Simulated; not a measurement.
A geometry optimisation was started from the structure below. ZrH4, start shape: trigonal monopyramidal.

```xyz
5

Zr     0.0000     0.0000    -0.4249
H      0.0000     0.0000     1.6996
H      2.1245     0.0000    -0.4249
H     -1.0622     1.8399    -0.4249
H     -1.0622    -1.8399    -0.4249
```
Charge 0, spin multiplicity 1.

The numbers are results of CCSD(T)/def2-TZVP with def2 ECPs, restricted, no frozen orbitals, not measurements.

After 6 energy evaluations the energy has fallen by 1.68 eV and the intended bonds are there, in a shape that is tetrahedral. The end point (Td): minimum.

Final distances Zr1–H2 1.849 Å, Zr1–H3 1.848 Å, Zr1–H4 1.848 Å, Zr1–H5 1.848 Å; angles at Zr1 109, 109, 109, 110, 110, 110°.

Frozen orbitals beyond the core potentials: 0. Bonds are judged by distance (1.2 times the sum of covalent radii, 1.32 for bridging hydrogen, 1.5 where pieces are held stiffly; atoms across a flat four-ring of two O, N, S or halogen bridges, and doubly bridged s-block atoms, are not joined).
